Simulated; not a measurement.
WCp2(C2H2) (C12H12W) was relaxed with PBE-D4 (def2-SVP) in these states: neutral singlet, neutral triplet. The geometries follow in no particular order.

In the def2 sets W takes a core potential; there is no spin–orbit coupling.

A:

```xyz
25

W     0.027    0.451    0.119
C     0.952   -1.143   -1.777
C     1.658    0.099   -1.575
C     0.775    1.173   -1.946
C    -0.495    0.583   -2.250
C    -0.361   -0.852   -2.197
H     1.362   -2.142   -1.587
H     2.719    0.201   -1.314
H     1.034    2.235   -2.019
H    -1.389    1.130   -2.568
H    -1.163   -1.578   -2.380
C     0.492   -1.917    1.217
C    -0.903   -1.762    1.337
C    -1.147   -0.512    2.015
C     0.112    0.057    2.393
C     1.137   -0.778    1.825
H     1.008   -2.738    0.705
H    -1.671   -2.428    0.926
H    -2.131   -0.115    2.288
H     0.265    0.938    3.027
H     2.218   -0.643    1.952
C    -0.378    2.421    0.564
C    -1.529    1.854    0.241
H     0.010    3.404    0.875
H    -2.602    2.060    0.129
```

B:

Cartesian coordinates in Å:
```
W -0.141 -0.019 0.033
C 1.213 1.117 -1.408
C 0.437 2.099 -0.678
C -0.923 1.922 -1.090
C -0.993 0.836 -2.012
C 0.321 0.301 -2.205
H 2.303 1.038 -1.397
H 0.824 2.903 -0.043
H -1.782 2.483 -0.707
H -1.914 0.434 -2.447
H 0.605 -0.482 -2.917
C 1.948 -0.687 0.658
C 1.206 -1.875 0.287
C 0.172 -2.024 1.267
C 0.244 -0.938 2.189
C 1.324 -0.077 1.815
H 2.862 -0.336 0.173
H 1.462 -2.592 -0.501
H -0.595 -2.806 1.268
H -0.460 -0.757 3.008
H 1.685 0.793 2.374
C -2.083 0.213 0.923
C -2.148 -0.784 0.078
H -2.708 0.768 1.640
H -2.859 -1.530 -0.309
```

Judge from the bond lengths which geometry belongs to which state (an estimate).

A is the neutral triplet (W1–C13 2.692 Å, W1–C6 2.686 Å, W1–C12 2.652 Å); B is the neutral singlet (W1–C13 2.308 Å, W1–C6 2.308 Å, W1–C12 2.281 Å).

Of two timed runs behind this (PBE-D4/def2-SVP relaxation; inputs of 25 atoms), the shorter took 8.5 s of wall time and the longer 34 s, on one NVIDIA H100 GPU, with 2 threads of AMD EPYC 7R13. Launch command: `dft run in.yaml --threads 2 --pin off --events-out ev --progress --plain --max-ram 31744MiB --backend cuda --devices 0, --max-vram 18GiB`. The hosts and some GPUs were shared, so the times are rough. The program was a development build.
